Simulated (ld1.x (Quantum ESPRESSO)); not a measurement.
LDA (PZ) ultrasoft dataset for erbium (Er), scalar-relativistic all-electron reference.

ld1.x (Quantum ESPRESSO) 7.5 input, shortened:

```
&input
   title='Er', zed=68., rel=1, dft='PZ', iswitch=3,
   config='[Xe] 4f11 5d1 6s0 6p0'
 /
 &inputp
   pseudotype=3, tm=.true., lloc=-1, rcloc=2.85,
   nlcc=.true., new_core_ps=.true.
 /
6
6S  1  0   0.00   0.00  1.90  2.55  0.0
6S  1  0   0.00  -0.70  1.90  2.55  0.0
6P  2  1   0.00   0.00  3.10  4.00  0.0
6P  2  1   0.00   1.05  3.10  4.00  0.0
5D  3  2   1.00   0.00  2.90  3.55  0.0
5D  3  2   0.00   0.85  2.90  3.55  0.0
 &test
   configts(1)='5d1 6s0 6p0'
 /
```

All-electron outer shells of the reference configuration (LDA (PZ), scalar-relativistic, ld1.x):

| shell | level (eV) | outermost node (bohr) | outermost maximum (bohr) |
| --- | --- | --- | --- |
| 4f | -24.13 | – | 0.51 |
| 6s | -16.04 | 1.47 | 2.87 |
| 5d | -15.40 | 0.72 | 1.81 |
| 6p | -11.12 | 1.75 | 3.55 |

Is the overlap operator S = 1 + Σ q|β⟩⟨β| positive definite (Bessel basis up to 400 Ry)?

No: its lowest eigenvalue is -0.142, in the s channel, so the generalised eigenproblem breaks down once the basis is large enough.

Test run stopped at test 2 of 9 (negative rho), 1 before it not solved. Not counted: 5d1 6s2 6p0 (solver errors, printed error -31.1 eV).

A Bessel basis up to 400 Ry misses an occupied level by 0.70 Ry, so cutoffs and ghosts were not judged. Its overlap operator is not positive definite in a basis up to 400 Ry (lowest eigenvalue s -0.14), so the file is unfit for use: the generalised eigenproblem breaks down once the basis is large enough, and its test numbers describe a broken file.

Timing: the run behind this took 1.1 s of wall time on one thread (processor not recorded).
